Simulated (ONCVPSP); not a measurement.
# americium (Am): one change to an ONCV potential, before and after

americium (Am), optimised norm-conserving Vanderbilt (ONCV), made with ONCVPSP 4.0.1 (PBE, non-relativistic). Core [Xe] 4f14 5d10, reference 5f7 6s2 6p6 6d1 7s1. Waves: 6s+7s: rc 3.05 bohr, ncon 4, nbas 7, qcut 3.5 1/bohr, 2 projectors; 6p: rc 2.60 bohr, ncon 3, nbas 8, qcut 4.2 1/bohr, 3 projectors, debl 3.9 Ha; 6d: rc 3.30 bohr, ncon 3, nbas 7, qcut 4.8 1/bohr, 3 projectors, debl 1.9 Ha; 5f: rc 1.05 bohr, ncon 4, nbas 8, qcut 10.7 1/bohr, 2 projectors, debl 3.6 Ha. Local part: polynomial inside 0.85 bohr (lpopt 5, dvloc0 0 Ha). Core correction: polynomial model core, fcfact 0.7.

All-electron outer shells of the reference configuration (PBE, non-relativistic, ld1.x):

| shell | level (eV) | outermost node (bohr) | outermost maximum (bohr) |
| --- | --- | --- | --- |
| 5d | -114.19 | 0.41 | 0.75 |
| 6s | -34.09 | 0.84 | 1.47 |
| 6p | -19.79 | 0.88 | 1.62 |
| 5f | -7.56 | 0.40 | 0.91 |
| 7s | -2.64 | 1.97 | 4.30 |
| 6d | -1.61 | 1.00 | 2.36 |

Change: f: qcut 15.6.

Cutoffs: the cutoffs (Ha) at which the residual kinetic energy of the hardest occupied pseudo-wave falls to 1 and 0.1 mHa per electron; they do not see the model core or the augmentation charge, which bear on the density cutoff. Errors are all-electron minus pseudo energies relative to the spin-unpolarised reference configuration.

Q: How do hardness, ghosts and transferability respond?

A: The potential gets softer (138 Ha and 237 Ha → 84 Ha and 98 Ha); both files keep a bound ghost (d, p, s); the errors of the 4 common tests hardly move.

```csv
quantity,base,changed
"cutoff, loose",138 Ha,84 Ha
"cutoff, tight",237 Ha,98 Ha
loose cutoff by channel,"s 2.8 Ha, p 4.6 Ha, d 5.4 Ha, f 138 Ha","s 2.8 Ha, p 4.6 Ha, d 5.4 Ha, f 84 Ha"
bound ghosts,"s, p, d","s, p, d"
GHOST(+) flags under 300 eV,p at 240.6 eV,p at 240.6 eV
"error for 5f7 6s2 6p6 6d0 7s2, meV [ΔE -0.84 eV]",-4.1,-4.1
"error for 5f7 6s2 6p6 6d0 7s1, meV [ΔE 4.54 eV]",-2.3,-2.3
"error for 5f7 6s2 6p6 6d0 7s0, meV [ΔE 14.54 eV]",+1.6,+1.6
"error for 5f7 6s2 6p6 6d1 7s0, meV [ΔE 4.58 eV]",-0.6,-0.6
s: phases at 3.10 bohr within 0.05 rad from the reference energy up to (Ha; the scan ends near 5),2.8,2.8
p: phases at 2.64 bohr within 0.05 rad from the reference energy up to (Ha; the scan ends near 5),1.0,1.0
d: phases at 3.35 bohr within 0.05 rad from the reference energy up to (Ha; the scan ends near 5),to the end of the scan,to the end of the scan
f: phases at 1.07 bohr within 0.05 rad from the reference energy up to (Ha; the scan ends near 5),to the end of the scan,to the end of the scan
"rms error of d²Exc/dni dnj with the model core, mHa",1.67,1.66
```

 A true bound ghost makes a file unfit for plane-wave use even where its test errors are small: the radial tests pick states by their node count and pass the ghost by.

The phases are scanned on a grid, which can step over a narrow ghost, so a range of agreement may be shorter than given.

Timing: of two timed runs behind this, the shorter took 9.7 s of wall time and the longer 9.8 s, on one thread (processor not recorded).
